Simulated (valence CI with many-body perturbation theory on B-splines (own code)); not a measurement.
**Bh¹⁰⁰⁺: calculated level list**

Calculated by valence CI with perturbative core correlation (CI+MBPT): five valence electrons over a frozen Dirac-Fock core [He], a basis of 9 s, 9 p, 8 d, 6 f, 3 g, 1 h functions for each j, with the one-electron correlation potential Σ1, the two-electron term Σ2, the three-electron term Σ3, Breit, model QED; selected CI, second order for the rest, scaled by the run's own slope (own B-spline code, finite nucleus).

No measured spectrum was set against this ion. As an estimate, large intervals hold to a few tenths of a per cent, small ones and those within an open d or f shell to about a per cent. Among the levels kept, up to 2300 cm⁻¹ of a level comes from second order outside the variational space, and about a tenth of that is noise between levels of different J, which matters for small intervals.

Levels 1 to 42 of 42, with energies above the lowest level, (2s^2 2p1/2^2 2p3/2) J=3/2. "Leading %" is the weight of the configuration and term that name the level; weights of strongly mixed levels are sums over their largest components and can fall short, so below about 35 % the name and the second component can differ from the true leading terms, or belong to a minority configuration. In the jj column 3d3/2^4 stands for four electrons in 3d with j = 3/2. Lifetimes count E1, E2, E3, M1 and M2 decay at the calculated energies, and are blank where another channel may lead or the interval is too uncertain; long ones can be off by a factor of two.

```csv
No.,Configuration,Term,J,E (Ry),Leading %,Second component,Lifetime,Leading jj
1,2s²2p³,²P°,3/2,0.0,50,28 % 2s²2p³ ²D°,,2s^2 2p1/2^2 2p3/2 (100 %)
2,2s²2p³,⁴S°,3/2,634.1,56,44 % 2s²2p³ ²D°,195 fs,2s^2 2p1/2 2p3/2^2 (100 %)
3,2s²2p³,²D°,5/2,635.2,100,,990 fs,2s^2 2p1/2 2p3/2^2 (100 %)
4,2s²2p³,²P°,1/2,642.9,100,,365 fs,2s^2 2p1/2 2p3/2^2 (100 %)
5,2s2p⁴,⁴P,5/2,679.7,68,32 % 2s2p⁴ ²D,5.95 fs,2s 2p1/2^2 2p3/2^2 (100 %)
6,2s2p⁴,²S,1/2,693.4,66,23 % 2s2p⁴ ⁴P,1.82 fs,2s 2p1/2^2 2p3/2^2 (100 %)
7,2s2p⁴,²P,3/2,693.7,55,34 % 2s2p⁴ ²D,934 as,2s 2p1/2^2 2p3/2^2 (100 %)
8,2s²2p³,²P°,3/2,1280.9,50,28 % 2s²2p³ ²D°,68.9 fs,2s^2 2p3/2^3 (99 %)
9,2s²2p²3s,⁴P,1/2,1298.2,45,33 % 2s²2p²3s ²S,592 as,2s^2 2p1/2^2 3s (100 %)
10,2s²2p²3p,²P°,1/2,1312.1,48,37 % 2s²2p²3p ⁴D°,39.0 fs,2s^2 2p1/2^2 3p1/2 (100 %)
11,2s2p⁴,⁴P,3/2,1319.0,87,8 % 2s2p⁴ ²D,1.87 fs,2s 2p1/2 2p3/2^3 (100 %)
12,2s2p⁴,²D,5/2,1321.9,68,32 % 2s2p⁴ ⁴P,1.90 fs,2s 2p1/2 2p3/2^3 (100 %)
13,2s2p⁴,²D,3/2,1332.0,58,41 % 2s2p⁴ ²P,794 as,2s 2p1/2 2p3/2^3 (100 %)
14,2s2p⁴,²P,1/2,1332.1,66,34 % 2s2p⁴ ⁴P,786 as,2s 2p1/2 2p3/2^3 (100 %)
15,2p⁵,²P°,3/2,1382.5,99,,634 as,2p1/2^2 2p3/2^3 (99 %)
16,2s²2p²3p,²P°,3/2,1500.1,36,19 % 2s²2p²3p ⁴D°,10.0 fs,2s^2 2p1/2^2 3p3/2 (100 %)
17,2s²2p²3d,²D,3/2,1510.2,44,31 % 2s²2p²3d ⁴F,815 as,2s^2 2p1/2^2 3d3/2 (100 %)
18,2s²2p²3d,²D,5/2,1550.0,38,18 % 2s²2p²3d ⁴D,146 as,2s^2 2p1/2^2 3d5/2 (100 %)
19,2s²2p²3s,⁴P,3/2,1936.0,88,9 % 2s²2p²3s ²P,1.02 fs,2s^2 2p1/2 2p3/2 3s (100 %)
20,2s²2p²3s,²D,5/2,1936.8,66,34 % 2s²2p²3s ⁴P,902 as,2s^2 2p1/2 2p3/2 3s (100 %)
21,2s²2p²3s,²P,1/2,1937.2,66,33 % 2s²2p²3s ⁴P,454 as,2s^2 2p1/2 2p3/2 3s (100 %)
22,2s²2p²3s,²D,3/2,1937.9,64,35 % 2s²2p²3s ²P,468 as,2s^2 2p1/2 2p3/2 3s (100 %)
23,2s²2p²4s,⁴P,1/2,1948.6,45,33 % 2s²2p²4s ²S,820 as,2s^2 2p1/2^2 4s (100 %)
24,2s²2p²3p,⁴P°,1/2,1949.2,50,28 % 2s²2p²3p ⁴D°,50.2 fs,2s^2 2p1/2 2p3/2 3p1/2 (100 %)
25,2s²2p²3p,⁴D°,3/2,1949.4,52,24 % 2s²2p²3p ²D°,46.9 fs,2s^2 2p1/2 2p3/2 3p1/2 (100 %)
26,2s²2p²3p,²F°,5/2,1949.9,51,30 % 2s²2p²3p ²D°,43.6 fs,2s^2 2p1/2 2p3/2 3p1/2 (100 %)
27,2s²2p²4p,²P°,1/2,1953.9,48,37 % 2s²2p²4p ⁴D°,1.42 fs,2s^2 2p1/2^2 4p1/2 (100 %)
28,2s²2p²3p,²P°,3/2,1957.5,43,22 % 2s²2p²3p ²D°,23.9 fs,2s^2 2p1/2 2p3/2 3p1/2 (99 %)
29,2s2p⁴,⁴P,1/2,1972.6,43,34 % 2s2p⁴ ²S,922 as,2s 2p3/2^4 (100 %)
30,2s2p³3s,⁴P°,5/2,1976.9,50,23 % 2s2p³3s ⁶S°,1.17 fs,2s 2p1/2^2 2p3/2 3s (100 %)
31,2s2p³3s,²P°,3/2,1980.9,35,21 % 2s2p³3s ⁴S°,496 as,2s 2p1/2^2 2p3/2 3s (99 %)
32,2s2p³3s,²P°,1/2,1989.3,44,29 % 2s2p³3s ⁴D°,375 as,2s 2p1/2^2 2p3/2 3s (100 %)
33,2s2p³3s,²P°,3/2,1991.0,41,20 % 2s2p³3s ⁴S°,667 as,2s 2p1/2^2 2p3/2 3s (100 %)
34,2s2p³3p,²D,5/2,1991.5,27,19 % 2s2p³3p ⁴D,340 as,2s 2p1/2^2 2p3/2 3p1/2 (100 %)
35,2s2p³3p,⁴P,3/2,1992.0,30,18 % 2s2p³3p ⁶P,850 as,2s 2p1/2^2 2p3/2 3p1/2 (100 %)
36,2s2p³3p,²P,1/2,2002.9,37,19 % 2s2p³3p ⁴P,278 as,2s 2p1/2^2 2p3/2 3p1/2 (100 %)
37,2s2p³3p,²D,3/2,2002.9,37,20 % 2s2p³3p ⁴F,390 as,2s 2p1/2^2 2p3/2 3p1/2 (100 %)
38,2p⁵,²P°,1/2,2022.4,100,,471 as,2p1/2 2p3/2^4 (100 %)
39,2s²2p²4p,²P°,3/2,2031.5,37,19 % 2s²2p²4p ⁴D°,5.11 fs,2s^2 2p1/2^2 4p3/2 (100 %)
40,2s²2p²4d,²D,3/2,2035.4,44,31 % 2s²2p²4d ⁴F,1.11 fs,2s^2 2p1/2^2 4d3/2 (100 %)
41,2s²2p²4d,²D,5/2,2052.4,38,17 % 2s²2p²4d ⁴D,343 as,2s^2 2p1/2^2 4d5/2 (100 %)
42,2s²2p²4f,²F°,5/2,2053.9,43,29 % 2s²2p²4f ⁴G°,648 as,2s^2 2p1/2^2 4f5/2 (100 %)
```

The ionisation energy to 2s²2p² ³P0 of the next ion comes out as 36800 eV (NIST: 36800 ± 500 eV (theoretical)). All 42 levels together are meant to be complete up to 2060.2 Ry.

The run behind this needed 26 s on one thread of Arm Neoverse V1. The host was shared, so the time is rough.
